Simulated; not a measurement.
## Molecular dynamics of H2CO

Input file:

```yaml
accuracy: low
crystal:
  lattice:
    - [8.188244, 0.0, 0.0]
    - [0.0, 8.188244, 0.0]
    - [0.0, 0.0, 8.188244]
  atoms:
    - { symbol: O, position: [0.16039548, 0.9117597, 0.60756081] }
    - { symbol: C, position: [0.2615367, 0.94278235, 0.49903105] }
    - { symbol: H, position: [0.30912171, 1.06891888, 0.47627576] }
    - { symbol: H, position: [0.30976276, 0.84864389, 0.41442595] }
    - { symbol: O, position: [0.44517371, 0.69166632, 1.00781612] }
    - { symbol: C, position: [0.38289753, 0.66683551, 0.87415043] }
    - { symbol: H, position: [0.33026364, 0.76748286, 0.79953058] }
    - { symbol: H, position: [0.38906052, 0.54160568, 0.81755539] }
    - { symbol: O, position: [0.83716394, 0.92238376, 0.04998178] }
    - { symbol: C, position: [0.78254317, 0.82528257, 0.14931148] }
    - { symbol: H, position: [0.8209687, 0.8274354, 0.28078926] }
    - { symbol: H, position: [0.69871651, 0.72481414, 0.11142965] }
    - { symbol: O, position: [0.31174209, 0.27665642, 0.73363713] }
    - { symbol: C, position: [0.16391612, 0.27531291, 0.75088943] }
    - { symbol: H, position: [0.09301259, 0.3915353, 0.75421102] }
    - { symbol: H, position: [0.09486121, 0.15929007, 0.76030906] }
    - { symbol: O, position: [0.48377477, 0.07490372, 0.22436776] }
    - { symbol: C, position: [0.44991253, 0.08976247, 0.07750168] }
    - { symbol: H, position: [0.39946342, 0.20622867, 0.02652701] }
    - { symbol: H, position: [0.46994836, -0.01413915, -0.00950716] }
    - { symbol: O, position: [0.70517546, 0.47622194, 0.48651173] }
    - { symbol: C, position: [0.57759063, 0.4329324, 0.42225506] }
    - { symbol: H, position: [0.45920608, 0.49769754, 0.44690313] }
    - { symbol: H, position: [0.5708669, 0.32763451, 0.33688061] }
    - { symbol: O, position: [0.69442714, 0.39428244, 1.03091503] }
    - { symbol: C, position: [0.69348776, 0.37666596, 0.8829573] }
    - { symbol: H, position: [0.7846248, 0.43664979, 0.80124313] }
    - { symbol: H, position: [0.60049554, 0.29948391, 0.81845439] }
    - { symbol: O, position: [0.16593779, 0.5684794, 0.43748106] }
    - { symbol: C, position: [0.0567545, 0.49376042, 0.37067097] }
    - { symbol: H, position: [0.0188985, 0.3698584, 0.41245925] }
    - { symbol: H, position: [-0.01432499, 0.54368097, 0.265241] }
    - { symbol: O, position: [0.63058595, -0.11619702, 0.5798706] }
    - { symbol: C, position: [0.72992836, -0.00832012, 0.59996535] }
    - { symbol: H, position: [0.71707095, 0.08682649, 0.69716785] }
    - { symbol: H, position: [0.84123742, 0.00221093, 0.52165632] }
    - { symbol: O, position: [0.06872027, 0.2311247, 0.07736411] }
    - { symbol: C, position: [-0.01531788, 0.16044147, 0.17703935] }
    - { symbol: H, position: [-0.14332152, 0.19750587, 0.19988051] }
    - { symbol: H, position: [0.03766697, 0.06375124, 0.25737275] }
basis:
  ecutwfc: 420.0
kpoints:
  mp_grid: { grid: [1, 1, 1] }
hamiltonian:
  xc: pbe
  dispersion: d3bj
scf:
  occupations: { method: fermi_dirac, width: 0.05 }
  lower_state_search: "off"
md:
  timestep: 0.5
  n_steps: 300
  ensemble: nvt_langevin
  temperature: 250.0
  initial_velocities: maxwell_boltzmann
  seed: 295642
  friction: 0.02
```

Launched with:

```bash
$ dft run input.yaml --threads 1 --pin off --max-ram 3072MiB --backend cpu --events-out ev --progress --plain --runs-dir out
```

It starts from a partly relaxed structure (largest force component 1.74 eV/Å).

Output, in part (step lines):

```
md step     0: t =     0.00 fs  T =   243.7 K  F+E_penalty+E_count = -8491.55267014 eV  E_kin = 1.260285 eV  (10 SCF iters)
md step     1: t =     0.50 fs  T =   233.6 K  F+E_penalty+E_count = -8491.53501032 eV  E_kin = 1.207808 eV  (8 SCF iters)
md step     2: t =     1.00 fs  T =   214.6 K  F+E_penalty+E_count = -8491.49103088 eV  E_kin = 1.109764 eV  (8 SCF iters)
md step     3: t =     1.50 fs  T =   200.6 K  F+E_penalty+E_count = -8491.43157480 eV  E_kin = 1.036928 eV  (8 SCF iters)
md step     4: t =     2.00 fs  T =   191.8 K  F+E_penalty+E_count = -8491.37145072 eV  E_kin = 0.991601 eV  (8 SCF iters)
md step     5: t =     2.50 fs  T =   179.8 K  F+E_penalty+E_count = -8491.32320362 eV  E_kin = 0.929766 eV  (6 SCF iters)
md step     6: t =     3.00 fs  T =   177.7 K  F+E_penalty+E_count = -8491.29627324 eV  E_kin = 0.918660 eV  (6 SCF iters)
md step     7: t =     3.50 fs  T =   187.0 K  F+E_penalty+E_count = -8491.29767507 eV  E_kin = 0.966823 eV  (6 SCF iters)
[... lines left out ...]
```

The steps, from the saved trajectory:

```json
{"time (fs)": "0.0", "T (K)": "244", "potential energy less start (eV)": "0.000"}
{"time (fs)": "5.0", "T (K)": "201", "potential energy less start (eV)": "0.186"}
{"time (fs)": "10.0", "T (K)": "190", "potential energy less start (eV)": "0.240"}
{"time (fs)": "15.0", "T (K)": "200", "potential energy less start (eV)": "0.336"}
{"time (fs)": "20.0", "T (K)": "167", "potential energy less start (eV)": "0.462"}
{"time (fs)": "25.0", "T (K)": "168", "potential energy less start (eV)": "0.374"}
{"time (fs)": "30.0", "T (K)": "164", "potential energy less start (eV)": "0.427"}
{"time (fs)": "35.0", "T (K)": "159", "potential energy less start (eV)": "0.434"}
{"time (fs)": "40.0", "T (K)": "178", "potential energy less start (eV)": "0.491"}
{"time (fs)": "45.0", "T (K)": "203", "potential energy less start (eV)": "0.558"}
{"time (fs)": "50.0", "T (K)": "218", "potential energy less start (eV)": "0.563"}
{"time (fs)": "55.0", "T (K)": "213", "potential energy less start (eV)": "0.684"}
{"time (fs)": "60.0", "T (K)": "239", "potential energy less start (eV)": "0.553"}
{"time (fs)": "65.0", "T (K)": "239", "potential energy less start (eV)": "0.625"}
{"time (fs)": "70.0", "T (K)": "243", "potential energy less start (eV)": "0.598"}
{"time (fs)": "75.0", "T (K)": "202", "potential energy less start (eV)": "0.710"}
{"time (fs)": "80.0", "T (K)": "217", "potential energy less start (eV)": "0.703"}
{"time (fs)": "85.0", "T (K)": "196", "potential energy less start (eV)": "0.837"}
{"time (fs)": "90.0", "T (K)": "226", "potential energy less start (eV)": "0.700"}
{"time (fs)": "95.0", "T (K)": "223", "potential energy less start (eV)": "0.763"}
{"time (fs)": "100.0", "T (K)": "258", "potential energy less start (eV)": "0.620"}
{"time (fs)": "105.0", "T (K)": "260", "potential energy less start (eV)": "0.612"}
{"time (fs)": "110.0", "T (K)": "243", "potential energy less start (eV)": "0.720"}
{"time (fs)": "115.0", "T (K)": "231", "potential energy less start (eV)": "0.668"}
{"time (fs)": "120.0", "T (K)": "210", "potential energy less start (eV)": "0.789"}
{"time (fs)": "125.0", "T (K)": "204", "potential energy less start (eV)": "0.694"}
{"time (fs)": "130.0", "T (K)": "221", "potential energy less start (eV)": "0.673"}
{"time (fs)": "135.0", "T (K)": "191", "potential energy less start (eV)": "0.785"}
{"time (fs)": "140.0", "T (K)": "215", "potential energy less start (eV)": "0.665"}
{"time (fs)": "145.0", "T (K)": "224", "potential energy less start (eV)": "0.643"}
{"time (fs)": "150.0", "T (K)": "219", "potential energy less start (eV)": "0.694"}
```

The run went to its last step. The mean temperature of the second half is 12 % below the set value. A run of 0.15 ps of so small a system gives no equilibrium averages. Limits of this set-up: coarse k mesh, low accuracy level.

Mean squared displacements from the first frame to the last, about the centre of mass: O 0.16 Å², C 0.16 Å², H 0.78 Å².

Last frame:

```xyz
40
Lattice="8.1882 0.0000 0.0000 0.0000 8.1882 0.0000 0.0000 0.0000 8.1882" Properties=species:S:1:pos:R:3
O 1.219 7.497 4.730
C 2.151 7.638 3.956
H 2.713 8.621 3.939
H 2.486 6.772 3.388
O 3.143 5.378 8.188
C 3.271 5.618 6.974
H 3.308 6.713 6.664
H 3.372 4.850 6.176
O 6.934 7.022 0.156
C 6.250 6.696 1.090
H 6.486 6.968 2.160
H 5.470 5.957 1.064
O 2.751 2.261 5.928
C 1.662 2.690 6.050
H 1.337 3.428 6.802
H 0.781 2.176 5.606
O 4.227 0.561 1.740
C 3.576 -0.049 0.926
H 2.465 0.076 0.757
H 4.134 -0.648 0.175
O 5.794 3.934 3.967
C 4.850 3.297 3.531
H 3.946 3.179 4.137
H 4.786 2.929 2.471
O 5.881 3.483 8.571
C 5.498 3.274 7.431
H 5.622 4.074 6.679
H 5.271 2.276 7.013
O 1.250 4.609 3.878
C 0.525 4.133 3.033
H -0.147 3.301 3.210
H 0.530 4.528 2.018
O 5.200 -0.661 5.157
C 6.306 -0.116 5.090
H 6.557 0.566 4.246
H 7.093 -0.293 5.843
O 0.319 1.800 0.159
C -0.128 1.325 1.127
H -1.177 1.483 1.521
H 0.516 0.625 1.740
```

The run took 17 min on 1 thread of Arm Neoverse V1 (shared host), peak memory 0.53 GiB.
